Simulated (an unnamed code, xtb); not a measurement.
One start relaxed at several levels (xtb for GFN2-xTB, else the unnamed code in def2-TZVP; the unnamed code runs restricted): C2H9FSi2, drawn as C[C@H](F)[SiH2][SiH3].

```xyz
14

Si    -0.2943     1.9150    -0.8825
C      0.3473    -0.8464     1.5932
F      1.8560    -0.8614    -0.2452
C      0.5669    -1.1965     0.1264
Si    -0.6491    -0.2898    -0.9764
H     -1.2302     2.5998    -1.7863
H     -0.5065     2.3864     0.4939
H      1.0882     2.2023    -1.2924
H      0.5172     0.2376     1.7652
H      1.0606    -1.4195     2.2223
H     -0.6865    -1.1103     1.9030
H      0.4236    -2.2883    -0.0154
H     -2.0224    -0.5857    -0.5422
H     -0.4710    -0.7431    -2.3635
```
Charge 0, spin multiplicity 1.

Bonds are judged by distance (1.2 times the sum of covalent radii, 1.32 for bridging hydrogen, 1.5 where pieces are held stiffly; atoms across a flat four-ring of two O, N, S or halogen bridges, and doubly bridged s-block atoms, are not joined).

```tsv
level	first stationary point	lowering from it (kcal/mol)	final structure	point group	C–C bonds (Å)	C–F bonds (Å)	C–Si bonds (Å)	lowest mode (cm⁻¹)	rough cost (core-s, shared machine)
GFN2-xTB	minimum	0.0	same bonds	C1	1.518	1.398	1.929	40	-
PBE	minimum	0.0	same bonds	C1	1.517	1.425	1.924	43	400
B3LYP (VWN5)	minimum	0.0	same bonds	C1	1.516	1.420	1.917	44	700
```

GFN2-xTB: Another start of this set ends 47.6 kcal/mol lower at this level (C[C@@H]([SiH3])[SiH2]F; C1).
PBE: Another start of this set ends 60.3 kcal/mol lower at this level (C[SiH2][Si@@H](C)F; C1).
B3LYP (VWN5): Another start of this set ends 64.5 kcal/mol lower at this level (C[SiH2]C[SiH2]F; C1).
